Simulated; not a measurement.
All-electron atom: the beryllium ion Be3+ in 1s1. All-electron calculation, scalar-relativistic Kohn-Sham, LDA (Slater exchange, Perdew-Wang correlation), spin-polarised, spherical densities, finite nucleus; open shells are filled with parallel spins first; Fermi nuclear charge, rms radius 2.519 fm. Program: a radial shooting solver on a logarithmic mesh with Libxc functionals.

Radial electron density D(r) = 4 pi r^2 rho(r):

```
   r/bohr * D(r) (the largest magnitude, 2.13, reaches the edge; | marks zero)
  0.01833 | *
  0.01986 | *
  0.02134 |  *
  0.02312 |  *
  0.02484 |  *
  0.02691 |   *
  0.02892 |   *
  0.03133 |    *
  0.03367 |     *
  0.03648 |     *
   0.0392 |      *
  0.04246 |       *
  0.04563 |        *
  0.04943 |          *
  0.05312 |           *
  0.05755 |             *
  0.06185 |              *
  0.06646 |                *
    0.072 |                  *
  0.07737 |                    *
  0.08382 |                      *
  0.09007 |                         *
  0.09758 |                           *
   0.1049 |                              *
   0.1136 |                                 *
   0.1221 |                                   *
   0.1322 |                                      *
   0.1421 |                                         *
    0.154 |                                            *
   0.1654 |                                              *
   0.1792 |                                                 *
   0.1926 |                                                   *
   0.2086 |                                                    *
   0.2242 |                                                     *
   0.2429 |                                                      *
    0.261 |                                                      *
   0.2828 |                                                     *
   0.3039 |                                                    *
   0.3266 |                                                  *
   0.3538 |                                               *
   0.3802 |                                            *
   0.4118 |                                        *
   0.4426 |                                     *
   0.4794 |                                *
   0.5152 |                            *
   0.5582 |                       *
   0.5998 |                   *
   0.6498 |               *
   0.6983 |            *
   0.7564 |        *
   0.8129 |      *
   0.8806 |    *
   0.9464 |  *
    1.025 | *
    1.102 |*
    1.193 |*
    1.283 *
    1.389 *
    1.493 *
```

D(r) has 1 maximum, at r = 0.251 bohr.

Timing: the run behind this needed 0.02 s of wall time on one thread (processor not recorded).
